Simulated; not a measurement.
`F[SiH](Cl)O[SiH2]Cl`. Charge 0, multiplicity 1.

```
atom   x (Å)   y (Å)   z (Å)
  F1  -0.334   2.709   0.155
 Si2   0.196   1.347   0.760
 Cl3  -1.126   0.732   2.176
  O4   0.276   0.268  -0.435
 Si5  -0.120  -1.221  -0.975
 Cl6   0.760  -2.636   0.210
  H7   1.514   1.577   1.359
  H8  -1.582  -1.416  -0.906
  H9   0.415  -1.359  -2.342
```

Question: List the harmonic frequencies (cm⁻¹, unscaled) at PBE0-D4/def2-TZVP. (An estimate is asked.)

Answer: the program gave: 14, 30, 59, 190, 236, 308, 364, 535, 559, 631, 660, 741, 830, 839, 906, 935, 966, 1145, 2269, 2285, 2320.

Wall time of a run on this molecule: PBE0-D4/def2-TZVP vibrational analysis, 3.4 min. It ran on 4 threads of Arm Neoverse V1. Shared host; development build.
